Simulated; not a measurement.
Polarisability of neutral neptunium, [Rn] 5f4 6d1 7s2, at imaginary frequency. All-electron calculation, non-relativistic Kohn-Sham, LB94 model potential, spin-polarised, spherical densities, point nucleus; open shells are filled with parallel spins first (spin-orbit coupling, left out, can overturn this in heavy ions); relativity is left out, which matters for an element this heavy. Program: a radial shooting solver on a logarithmic mesh with Libxc functionals. Response by self-consistent Sternheimer equations with the Hartree and adiabatic LDA kernel.

| w (hartree) | alpha1(iw) (bohr^3) |
|---|---|
| 0.00266 | 177.8 |
| 0.0143 | 175.1 |
| 0.0360 | 161.9 |
| 0.0697 | 131.0 |
| 0.118 | 90.75 |
| 0.186 | 56.85 |
| 0.280 | 34.84 |
| 0.413 | 21.81 |
| 0.605 | 13.96 |
| 0.892 | 8.854 |
| 1.35 | 5.324 |
| 2.12 | 2.916 |
| 3.59 | 1.387 |
| 6.94 | 0.5101 |
| 17.5 | 0.1143 |

Static values: alpha1 = 177.9 bohr^3 (26.36 angstrom^3; uncoupled 353.9). Recommended static value: 151 bohr^3 (Schwerdtfeger and Nagle, 2023 table).

Timing: the calculation behind this needed 2.8 s of wall time on one thread (processor not recorded).
